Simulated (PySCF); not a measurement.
PySCF input (HF/def2-TZVPD):

```python
from pyscf import gto, scf, dft

mol = gto.M(
    atom='''
    Tl   -0.00000000   -0.00000000   -0.47480352
    Cl    0.00000000    0.00000000    2.26229912
    ''',
    basis='def2-tzvpd',
    ecp='def2-tzvp',
    charge=-1,
    spin=1,
    symmetry='C2v',
    verbose=4,
)

mf = scf.UHF(mol).density_fit(auxbasis='def2-universal-jkfit')
mf.conv_tol = 1e-9
mf.max_cycle = 100
mf.max_memory = 1500
mf.kernel()
if not mf.converged:
    mf = mf.newton()
    mf.kernel(mf.make_rdm1())
mf.analyze()
```

Output:

```
ECP def2-tzvp not found for  Cl
PySCF version 2.14.0

[INPUT] verbose = 4
[INPUT] num. atoms = 2
[INPUT] num. electrons = 39
[INPUT] charge = -1
[INPUT] spin (= nelec alpha-beta = 2S) = 1
[INPUT] symmetry C2v subgroup None
[INPUT] Mole.unit = angstrom
[INPUT] Symbol           X                Y                Z      unit          X                Y                Z       unit  Magmom
[INPUT]  1 Tl     0.000000000000   0.000000000000  -0.474803520000 AA    0.000000000000   0.000000000000  -0.897248615779 Bohr   0.0
[INPUT]  2 Cl     0.000000000000   0.000000000000   2.262299120000 AA    0.000000000000   0.000000000000   4.275125748645 Bohr   0.0

nuclear repulsion = 69.0205261350521
point group symmetry = Coov, use subgroup C2v
symmetry origin: [ 0.00000000e+00  0.00000000e+00 -1.54263352e-09]
symmetry axis x: [1. 0. 0.]
symmetry axis y: [0. 1. 0.]
symmetry axis z: [0. 0. 1.]
num. orbitals of irrep A1 = 44
num. orbitals of irrep A2 = 10
num. orbitals of irrep B1 = 24
num. orbitals of irrep B2 = 24
number of shells = 34
number of NR pGTOs = 169
number of NR cGTOs = 102
basis = def2-tzvpd
ecp = def2-tzvp

******** <class 'pyscf.df.df_jk.DFSymAdaptedUHF'> ********
method = DFSymAdaptedUHF
initial guess = minao
damping factor = 0
level_shift factor = 0
DIIS = <class 'pyscf.scf.diis.CDIIS'>
diis_start_cycle = 1
diis_space = 8
diis_damp = 0
SCF conv_tol = 1e-09
SCF conv_tol_grad = None
SCF max_cycles = 100
direct_scf = False
number electrons alpha = 20  beta = 19
Freeze 0 electrons in irreps []
    39 free electrons in irreps A1 A2 B1 B2
Set gradient conv threshold to 3.16228e-05
******** <class 'pyscf.df.df.DF'> ********
auxbasis = def2-universal-jkfit
init E= -600.150189374656
alpha HOMO (B1) = -0.344493106306444  LUMO (B2) = -0.344493106306447
beta  HOMO (B1) = -0.652229844510746  LUMO (B2) = -0.344493106306447

WARN: HOMO -0.344493106306444 >= LUMO -0.344493106306447

WARN: alpha-B1 HOMO -0.344493106306444 > system LUMO -0.344493106306447

WARN: alpha-B2 LUMO -0.344493106306447 < system HOMO -0.344493106306444

WARN: beta-B1 LUMO -0.344493106306444 < system HOMO -0.344493106306444
[...]
beta  HOMO (A1) = -0.181153468968991  LUMO (A1) = 0.168518004121256
  HOMO = -0.0183286825753  LUMO = 0.159954866417  gap/eV = 4.85134
Extra cycle  E= -631.111588661513  delta_E= -4.5e-11  |g|= 2.85e-06  |ddm|= 1.43e-05
converged SCF energy = -631.111588661513  <S^2> = 0.76061113  2S+1 = 2.0105831
**** SCF Summaries ****
Total Energy =                        -631.111588661512542
Nuclear Repulsion Energy =              69.020526135052080
One-electron Energy =                -1083.005025729453109
Two-electron Energy =                  382.872910932888601
Two-electron Coulomb Energy =          424.594870166829594
DFT Exchange-Correlation Energy =      -41.721959233940993
HOMO-LUMO gap [eV] =                     4.851342472637300
Wave-function symmetry = B1
alpha occupancy for each irrep:     A1   A2   B1   B2
                                    10    1    5    4
beta  occupancy for each irrep:     A1   A2   B1   B2
                                    10    1    4    4
**** MO energy ****
alpha MO #1 (A1 #1), energy= -104.576379675688 occ= 1
alpha MO #2 (A1 #2), energy= -10.3039741893618 occ= 1
alpha MO #3 (B1 #1), energy= -7.77047840418534 occ= 1
alpha MO #4 (A1 #3), energy= -7.77016535173041 occ= 1
alpha MO #5 (B2 #1), energy= -7.77004762901396 occ= 1
alpha MO #6 (A1 #4), energy= -5.46625714183781 occ= 1
alpha MO #7 (B2 #2), energy= -3.29389550788193 occ= 1
alpha MO #8 (A1 #5), energy= -3.2898056393916 occ= 1
alpha MO #9 (B1 #2), energy= -3.2896132612463 occ= 1
alpha MO #10 (A1 #6), energy= -0.818400173920708 occ= 1
alpha MO #11 (A1 #7), energy= -0.668604679857191 occ= 1
alpha MO #12 (B2 #3), energy= -0.667614590691478 occ= 1
alpha MO #13 (A2 #1), energy= -0.6660601639926 occ= 1
alpha MO #14 (B1 #3), energy= -0.661369220295065 occ= 1
alpha MO #15 (A1 #8), energy= -0.661282499264632 occ= 1
alpha MO #16 (A1 #9), energy= -0.324899090594446 occ= 1
alpha MO #17 (B1 #4), energy= -0.22792239351893 occ= 1
alpha MO #18 (B2 #4), energy= -0.22424963842132 occ= 1
alpha MO #19 (A1 #10), energy= -0.195059921233624 occ= 1
alpha MO #20 (B1 #5), energy= -0.0183286825753104 occ= 1
alpha MO #21 (B2 #5), energy= 0.159954866416705 occ= 0
alpha MO #22 (A1 #11), energy= 0.160441488039887 occ= 0
alpha MO #23 (A1 #12), energy= 0.178098197599179 occ= 0
alpha MO #24 (A1 #13), energy= 0.205885282606252 occ= 0
alpha MO #25 (A2 #2), energy= 0.206073943690004 occ= 0
alpha MO #26 (A1 #14), energy= 0.208286225637919 occ= 0
alpha MO #27 (B1 #6), energy= 0.22032221698666 occ= 0
alpha MO #28 (B2 #6), energy= 0.224957826854505 occ= 0
alpha MO #29 (B1 #7), energy= 0.251045396689149 occ= 0
alpha MO #30 (B2 #7), energy= 0.252212879098817 occ= 0
alpha MO #31 (A1 #15), energy= 0.266747234221792 occ= 0
alpha MO #32 (B1 #8), energy= 0.294761163018972 occ= 0
alpha MO #33 (B2 #8), energy= 0.309292233839535 occ= 0
alpha MO #34 (A1 #16), energy= 0.339154133318181 occ= 0
alpha MO #35 (A1 #17), energy= 0.439381465094861 occ= 0
alpha MO #36 (A2 #3), energy= 0.462576847438443 occ= 0
alpha MO #37 (A1 #18), energy= 0.462948919773825 occ= 0
alpha MO #38 (B1 #9), energy= 0.487950595346636 occ= 0
alpha MO #39 (B2 #9), energy= 0.490798197166418 occ= 0
alpha MO #40 (A2 #4), energy= 0.492447155656266 occ= 0
alpha MO #41 (A1 #19), energy= 0.492714041382929 occ= 0
alpha MO #42 (A1 #20), energy= 0.520349129478807 occ= 0
alpha MO #43 (A1 #21), energy= 0.547779925281965 occ= 0
alpha MO #44 (B2 #10), energy= 0.568208125675836 occ= 0
alpha MO #45 (B1 #10), energy= 0.569436219234341 occ= 0
alpha MO #46 (A1 #22), energy= 0.642561244351029 occ= 0
alpha MO #47 (B2 #11), energy= 0.83724824182339 occ= 0
alpha MO #48 (B1 #11), energy= 0.838781078607916 occ= 0
alpha MO #49 (A1 #23), energy= 0.904322963346407 occ= 0
alpha MO #50 (B2 #12), energy= 0.931006765076377 occ= 0
alpha MO #51 (B1 #12), energy= 0.933436753156036 occ= 0
alpha MO #52 (B2 #13), energy= 1.02021062098271 occ= 0
alpha MO #53 (B1 #13), energy= 1.02309835945152 occ= 0
alpha MO #54 (A1 #24), energy= 1.03280271185719 occ= 0
alpha MO #55 (A2 #5), energy= 1.03280817362548 occ= 0
alpha MO #56 (A1 #25), energy= 1.04266844796918 occ= 0
alpha MO #57 (B1 #14), energy= 1.05519937249294 occ= 0
alpha MO #58 (B2 #14), energy= 1.05520014209308 occ= 0
alpha MO #59 (A1 #26), energy= 1.07567943281872 occ= 0
alpha MO #60 (A2 #6), energy= 1.07592014941231 occ= 0
alpha MO #61 (A1 #27), energy= 1.08751397969026 occ= 0
alpha MO #62 (B2 #15), energy= 1.18801165346466 occ= 0
alpha MO #63 (B1 #15), energy= 1.19399289872227 occ= 0
alpha MO #64 (A1 #28), energy= 1.24528419677064 occ= 0
alpha MO #65 (A2 #7), energy= 1.27298686178789 occ= 0
alpha MO #66 (A1 #29), energy= 1.27301368137583 occ= 0
alpha MO #67 (B2 #16), energy= 1.29415973684169 occ= 0
alpha MO #68 (B1 #16), energy= 1.29901638315162 occ= 0
alpha MO #69 (A1 #30), energy= 1.32985451426293 occ= 0
alpha MO #70 (A1 #31), energy= 1.62353866144917 occ= 0
alpha MO #71 (A1 #32), energy= 2.49766773728718 occ= 0
alpha MO #72 (A2 #8), energy= 2.49766865065071 occ= 0
alpha MO #73 (B2 #17), energy= 2.50064442807881 occ= 0
alpha MO #74 (B1 #17), energy= 2.5044692807729 occ= 0
alpha MO #75 (A1 #33), energy= 2.57394391007993 occ= 0
alpha MO #76 (A2 #9), energy= 2.57414268648749 occ= 0
alpha MO #77 (B2 #18), energy= 2.5794555882915 occ= 0
alpha MO #78 (B1 #18), energy= 2.58249357111987 occ= 0
alpha MO #79 (A1 #34), energy= 2.58271659714524 occ= 0
alpha MO #80 (B2 #19), energy= 2.58740290135908 occ= 0
alpha MO #81 (B1 #19), energy= 2.58762568426489 occ= 0
alpha MO #82 (A1 #35), energy= 2.6444585168503 occ= 0
alpha MO #83 (B2 #20), energy= 2.65332318194427 occ= 0
alpha MO #84 (B1 #20), energy= 2.65332319562712 occ= 0
alpha MO #85 (A2 #10), energy= 2.67676941389329 occ= 0
alpha MO #86 (A1 #36), energy= 2.67686486486043 occ= 0
alpha MO #87 (B2 #21), energy= 2.82117862955323 occ= 0
alpha MO #88 (B1 #21), energy= 2.82623564370729 occ= 0
alpha MO #89 (B2 #22), energy= 2.87877124265136 occ= 0
alpha MO #90 (B1 #22), energy= 2.87993680910355 occ= 0
alpha MO #91 (A1 #37), energy= 2.97710774313481 occ= 0
alpha MO #92 (A1 #38), energy= 3.05548776250169 occ= 0
alpha MO #93 (A1 #39), energy= 3.29997013244802 occ= 0
alpha MO #94 (B2 #23), energy= 11.7831605753921 occ= 0
alpha MO #95 (B1 #23), energy= 11.7834938709578 occ= 0
alpha MO #96 (A1 #40), energy= 11.9360025341539 occ= 0
alpha MO #97 (A1 #41), energy= 25.9763999940294 occ= 0
alpha MO #98 (A1 #42), energy= 35.5343483535207 occ= 0
alpha MO #99 (B2 #24), energy= 36.418561555472 occ= 0
alpha MO #100 (B1 #24), energy= 36.4205012843876 occ= 0
alpha MO #101 (A1 #43), energy= 36.4786374484305 occ= 0
alpha MO #102 (A1 #44), energy= 129.737137786719 occ= 0
[...]
```
